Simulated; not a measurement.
Mulliken charges of `[AlH2][CH]1N[SiH2]1` from ωB97M-V/def2-TZVPP (PBE0-D4/def2-TZVP geometry).

```tsv
atom	x (Å)	y (Å)	z (Å)	charge (e)
Al1	-1.553	0.772	-0.704	0.393
C2	-0.095	-0.462	-0.482	-0.311
N3	0.119	-1.184	0.827	-0.326
Si4	1.240	0.118	0.679	0.269
H5	-1.728	1.463	-2.125	-0.118
H6	-2.432	1.198	0.545	-0.107
H7	0.371	-0.920	-1.361	0.116
H8	0.437	-2.138	0.715	0.112
H9	1.081	1.240	1.627	-0.007
H10	2.642	-0.137	0.282	-0.021
```

By hand: the dipole of these point charges (1 e Å = 4.8032 D).

Σ q r = (0.207, 0.212, -0.116) e Å, of length 0.318 e Å = 1.53 D.

How does the dipole of the full density compare? (Best estimate.)

The calculation gave: (0.371, -0.172, -0.090) e Å, 2.01 D; the point charges give 0.76 times that, at 68° from its direction.

Point charges leave out the atoms' own dipoles, such as those of lone pairs, and Mulliken's split depends on the basis, so the two needn't agree.

Wall-clock times of runs on this molecule (10 atoms): PBE0-D4/def2-TZVPP single point, 3.9 s; PBE0-D4/def2-TZVP vibrational analysis, 2.9 min. They ran on 2 threads of Arm Neoverse V2. The hosts were shared, and the program was a development build.
